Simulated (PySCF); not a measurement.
## Heavy-atom effects in SMILES [NH]=[Ta]([O][SiH3])([O][SiH3])[O][SiH3], H₁₀NO₃Si₃Ta

Cartesian coordinates in Å; atom numbers follow the order of the lines, from 1:
```xyz
18

Ta   -0.0164   -0.0228    0.0895
N     0.3296   -0.2340    1.8122
H     0.5328   -0.3493    2.7964
O     1.3860   -0.8479   -0.9187
Si    2.8520   -1.6271   -1.0740
H     2.9449   -2.7423   -0.0859
H     3.9623   -0.6585   -0.8334
H     2.9623   -2.1743   -2.4570
O    -0.0909    1.8512   -0.2859
Si    0.0244    3.4821    0.0365
H     0.2193    3.7023    1.5002
H    -1.2294    4.1567   -0.4089
H     1.1850    4.0476   -0.7121
O    -1.6966   -0.8570   -0.2855
Si   -3.0522   -1.7324    0.1359
H    -3.1079   -1.9050    1.6180
H    -2.9944   -3.0707   -0.5213
H    -4.2672   -1.0017   -0.3282
```

[PySCF 2.14.0: GIAO shieldings; PBE0/pcSseg-1 (x2c-TZVPall-2c with s functions decontracted on Ta), no solvent, Gaussian nuclear model, structure from PBE0-D3(BJ)/def2-SVP]

Equivalent atoms are averaged.

Isotropic shieldings, scalar-relativistic X2C:
```json
{"atoms": "Ta1", "σ (ppm)": "3440"}
{"atoms": "O4/O9/O14", "σ (ppm)": "144.6"}
{"atoms": "N2", "σ (ppm)": "-31.5"}
{"atoms": "H3", "σ (ppm)": "27.33"}
{"atoms": "H6/H7/H8/H11/H12/H13/H16/H17/H18", "σ (ppm)": "26.10"}
```

Question: Give the shieldings of the two-component calculation and the changes.

Answer: 
| atoms | place against the nearest atom past Zn | spin change | σ, full (ppm) |
| --- | --- | --- | --- |
| Ta1 | itself | +3296 | 6736 |
| O4/O9/O14 | bonded | -16.9 | 127.7 |
| N2 | bonded | -39.7 | -71.1 |
| H3 | 2 bonds away | -1.98 | 25.36 |
| H6/H7/H8/H11/H12/H13/H16/H17/H18 | 3 bonds away | -0.30 | 25.80 |

Spin change: spin–orbit X2C less spin-free X2C; at a heavy nucleus it also holds the spin-dependent field terms, which shield all compounds of the element alike (a few ppm at F already). Among H and C the largest spin change is at H3 (2 bonds away): deshielded by 1.98 ppm, so its chemical shift rises against a spin-free estimate.

Question: How much does spin–orbit coupling lower the total energy, and what happens to the HOMO–LUMO gap?

Answer: With screened-nuclear spin–orbit coupling the energy falls by 294.1 eV, nearly all of it in the cores of the heavy atoms; the gap goes from 7.23 to 7.18 eV.

Of two timed runs behind this (inputs of 18 atoms), the shorter took 4.4 min of wall time and the longer 17 min, on one thread of Arm Neoverse V2. The hosts were shared, so the times are rough.
